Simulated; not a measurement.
`[NH2][V]([OH])([OH])=[S]`. The species carries charge 0 and has multiplicity 1.

Z-matrix (Å, degrees):
```
V
O 1 1.762
O 1 1.762 2 107.3
N 1 1.816 2 109.5 3 -118.6
S 1 2.001 2 112.3 3 123.9
H 2 0.960 1 122.8 3 -132.0
H 3 0.960 1 122.8 2 132.9
H 4 1.012 1 120.0 2 58.9
H 4 1.007 1 127.4 2 -121.3
```

(1) List the harmonic frequencies (cm⁻¹, unscaled) at PBE0-D4/def2-TZVP. (An estimate is asked.)

(2) Is this a minimum?

(3) Give the ideal-gas thermochemistry at 298.15 K and 1 bar (rigid rotor, harmonic oscillator; point group Cs, symmetry number 1).

(4) And at 400, 500, 600, 800 and 1000 K?

Answers

(1) Computed: 166, 186, 189, 237, 247, 260, 291, 309, 361, 575, 590, 613, 665, 758, 780, 796, 1516, 3565, 3696, 3897, 3899.

(2) Yes, all 21 modes are real.

(3) Zero-point energy 141.1 kJ/mol; H(298) − E = 165.0 kJ/mol; entropy 361.7 J/(mol·K), of which translation 169.9, rotation 114.0, vibration 77.9; G(298) − E = 57.2 kJ/mol.

(4) 
| T (K) | H − E (kJ/mol) | S (J/mol/K) | G − E (kJ/mol) |
| --- | --- | --- | --- |
| 400 | 178.6 | 400.8 | 18.3 |
| 500 | 193.1 | 433.1 | -23.5 |
| 600 | 208.4 | 461.0 | -68.2 |
| 800 | 240.5 | 507.1 | -165.2 |
| 1000 | 274.1 | 544.5 | -270.5 |

Wall times of runs on this molecule (9 atoms): PBE0-D4/def2-TZVP relaxation, 19 s; PBE0-D4/def2-TZVP vibrational analysis, 91 s. They ran on 4 threads of Intel Xeon 6975P-C. The hosts were shared, and the program was a development build.
